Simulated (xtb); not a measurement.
xtb input (GFN2-xTB):

```bash
xtb mol.xyz --gfn 2 --sp --chrg 0 --uhf 1
```
mol.xyz:
```
3

Y      0.37535354    -0.02463110     0.35486611
Cl     1.05258520     0.39262530    -1.95052497
Cl    -1.91369039    -0.33611866     1.13642036
```

End of the output:

```
         :::::::::::::::::::::::::::::::::::::::::::::::::::::
         ::                     SUMMARY                     ::
         :::::::::::::::::::::::::::::::::::::::::::::::::::::
         :: total energy             -10.414151821850 Eh    ::
         :: gradient norm              0.011161480459 Eh/a0 ::
         :: HOMO-LUMO gap              0.163313833769 eV    ::
         ::.................................................::
         :: SCC energy               -10.417962952548 Eh    ::
         :: -> isotropic ES            0.006671586719 Eh    ::
         :: -> anisotropic ES          0.003634978649 Eh    ::
         :: -> anisotropic XC          0.000691862608 Eh    ::
         :: -> dispersion             -0.002490058161 Eh    ::
         :: repulsion energy           0.003811130697 Eh    ::
         :: add. restraining           0.000000000000 Eh    ::
         :: total charge               0.000000000000 e     ::
         :::::::::::::::::::::::::::::::::::::::::::::::::::::

           -------------------------------------------------
          |                Property Printout                |
           -------------------------------------------------

    * Orbital Energies and Occupations

         #    Occupation            Energy/Eh            Energy/eV
      -------------------------------------------------------------
         1        2.0000           -1.0893880             -29.6438
         2        2.0000           -1.0712166             -29.1493
         3        2.0000           -0.5622008             -15.2983
         4        2.0000           -0.4481101             -12.1937
         5        2.0000           -0.4442328             -12.0882
         6        2.0000           -0.4439185             -12.0796
         7        2.0000           -0.4349673             -11.8361
         8        2.0000           -0.4347757             -11.8308
         9        0.9467           -0.3495013              -9.5104 (HOMO)
        10        0.0311           -0.3434996              -9.3471 (LUMO)
        11        0.0195           -0.3430465              -9.3348
        12        0.0025           -0.3410825              -9.2813
        13        0.0002           -0.3384195              -9.2089
        14                         -0.2931451              -7.9769
        15                         -0.0315011              -0.8572
        16                          0.0218413               0.5943
        17                          0.0219606               0.5976
        18                          0.0229942               0.6257
        19                          0.0235367               0.6405
        20                          0.0243745               0.6633
       ...                                ...                  ...
        27                          0.7089721              19.2921
      -------------------------------------------------------------
                  HL-Gap            0.0060017 Eh            0.1633 eV
             Fermi-level           -0.3694529 Eh          -10.0533 eV

     #   Z          covCN         q      C6AA      α(0)
     1  39 Y        1.440     0.357  1080.154   117.330
     2  17 Cl       0.720    -0.178   104.442    15.631
     3  17 Cl       0.720    -0.178   104.442    15.631

 Mol. C6AA /au·bohr⁶  :       2636.177856
 Mol. C8AA /au·bohr⁸  :     324899.271736
 Mol. α(0) /au        :        148.592790

Wiberg/Mayer (AO) data.
largest (>0.10) Wiberg bond orders for each atom

 ---------------------------------------------------------------------------
     #   Z sym  total        # sym  WBO       # sym  WBO       # sym  WBO
 ---------------------------------------------------------------------------
     1  39 Y    1.992 --     2 Cl   0.996     3 Cl   0.996
     2  17 Cl   1.270 --     1 Y    0.996     3 Cl   0.274
     3  17 Cl   1.270 --     1 Y    0.996     2 Cl   0.274
 ---------------------------------------------------------------------------

Topologies differ in total number of bonds
Note: The following floating-point exceptions are signalling: IEEE_UNDERFLOW_FLAG IEEE_DENORMAL
normal termination of xtb
Writing topology from bond orders to xtbtopo.mol

molecular dipole:
                 x           y           z       tot (Debye)
 q only:        0.543      -0.036       0.514
   full:        0.712      -0.047       0.673       2.495
molecular quadrupole (traceless):
                xx          xy          yy          xz          yz          zz
 q only:       -1.231      -1.027       2.803       4.293       1.080      -1.571
  q+dip:       -1.633      -1.496       3.792       6.496       1.526      -2.159
   full:       -2.309      -1.994       5.293       8.460       2.073      -2.984

           -------------------------------------------------
          | TOTAL ENERGY              -10.414151821850 Eh   |
          | GRADIENT NORM               0.011161480459 Eh/α |
          | HOMO-LUMO GAP               0.163313833769 eV   |
           -------------------------------------------------

------------------------------------------------------------------------
------------------------------------------------------------------------
 total:
 SCF:
```
